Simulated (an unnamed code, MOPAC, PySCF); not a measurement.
System: Be2, net charge 0, singlet state. SMILES: [Be].[Be]
Geometry: optimised at B3LYP-D3(BJ)/def2-TZVP (unnamed code).

Property: vertical ionisation energy to the doublet, in eV. Conventions: open shells spin-unrestricted; six Cartesian d functions in 6-31G* and its kin unless marked 5d; spin-orbit terms left out; non-relativistic; each state is the SCF solution reached for its charge and spin; frozen cores in correlated levels. Ab initio and DFT rows: single points at B3LYP-D3(BJ) geometries (unnamed code). Semi-empirical rows: differences of heats of formation at the shared geometry for vertical values. A UHF reference is markedly spin-contaminated in at least one set, which strains HF and MP2. The Hartree-Fock reference of [Be].[Be] is unstable towards a lower, spin-broken solution.

| level | program | vertical ionisation energy to the doublet (eV) |
|---|---|---|
| PM3 | MOPAC | 6.54 |
| PBE/6-31G* | unnamed code | 7.13 |
| B3LYP/3-21G | unnamed code | 7.32 |
| B3LYP/6-31G* | unnamed code | 7.15 |
| M06-2X/6-31G* (5d) | PySCF | 6.99 |
| MP2/6-31G* | unnamed code | 6.92 |
| M06-2X/def2-TZVPD | PySCF | 7.08 |

No value to compare with is used here. The 6 habitual levels span 6.54 (PM3) to 7.32 eV (B3LYP/3-21G); M06-2X/def2-TZVPD gives 7.08.

The levels are drawn from those run, B3LYP/6-31G* more often than the rest, none by its result; left out are runs that failed, that the program found above a lower state of the same kind, or whose <S^2> lies over 0.5 above the pure value.
